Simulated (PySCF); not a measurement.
F$_{3}$Ge, charge +1, singlet, at a GFN2-xTB geometry (a state made from the parent by changing its charge).

Here is a job for PySCF.
```python
from pyscf import gto, scf, dft

mol = gto.Mole()
mol.atom = '''
    F    -1.06955497   -1.29731150    0.03732072
    Ge    0.00000000    0.00000000   -0.00000000
    F     1.65849644   -0.27790088   -0.02276996
    F    -0.58894146    1.57521237   -0.01455076
'''
mol.basis = 'sto-3g'
mol.charge = 1
mol.verbose = 4
mol.build()

mf = dft.RKS(mol)
mf.xc = 'mn15'
mf.kernel()
mf.analyze()
```

Estimate the HOMO-LUMO gap that PySCF with MN15/STO-3G returns for this input.

9.00 eV

Give the nuclear repulsion energy at the level MN15/STO-3G.

316.0063 Eh
